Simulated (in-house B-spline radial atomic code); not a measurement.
Ionisation energies along the 65-electron series, configuration 1s2 2s2 2p6 3s2 3p6 3d10 4s2 4p6 4d10 4f14 5s2 5p1/2(2) 5p3/2(1), as differences of self-consistent energies. Dirac energy differences include first-order Breit, QED and recoil terms. NIST's values go from ground level to ground level; the uncertainty of those that are theory runs from under 0.1 % in few-electron ions to several per cent in heavy many-electron ones. Computed with an all-electron radial atomic-structure program (B-spline basis): Dirac-Hartree-Fock, jj configuration that fills j = l - 1/2 first, finite nuclei.

For ions that NIST doesn't list, the configuration is carried over from the isoelectronic series.

A number in brackets counts the electrons of a j subshell.

```
  ion          configuration after  ionisation energy (eV)  IE/(q+1)² (eV)  -ε less Coulomb ΔSCF (eV)  Breit and QED recoil part (eV)
Cn47+  [Kr] 4d10 4f14 5s2 5p1/2(2)                  1980.3          0.8595                    0.48058                         -2.3694
Fl49+  [Kr] 4d10 4f14 5s2 5p1/2(2)                       ?               ?                          ?                               ?
Mc50+  [Kr] 4d10 4f14 5s2 5p1/2(2)                       ?               ?                          ?                               ?
Lv51+  [Kr] 4d10 4f14 5s2 5p1/2(2)                  2271.5         0.84007                    0.48952                         -2.8329
Ts52+  [Kr] 4d10 4f14 5s2 5p1/2(2)                  2347.4         0.83568                    0.49177                         -2.9574
Og53+  [Kr] 4d10 4f14 5s2 5p1/2(2)                  2424.5         0.83146                    0.49401                         -3.0855
```

Question: Fill in the row of Fl49+.

Answer: ionisation energy (eV): 2123.5; IE/(q+1)² (eV): 0.84939; -ε less Coulomb ΔSCF (eV): 0.48503; Breit and QED recoil part (eV): -2.5944.

Question: Fill in the row of Mc50+.

Answer: ionisation energy (eV): 2196.9; IE/(q+1)² (eV): 0.84463; -ε less Coulomb ΔSCF (eV): 0.48727; Breit and QED recoil part (eV): -2.7119.

Run times: 12 timed runs behind this took 0.57 to 2.2 s of wall time each (median 0.8 s), on one thread (processor not recorded).
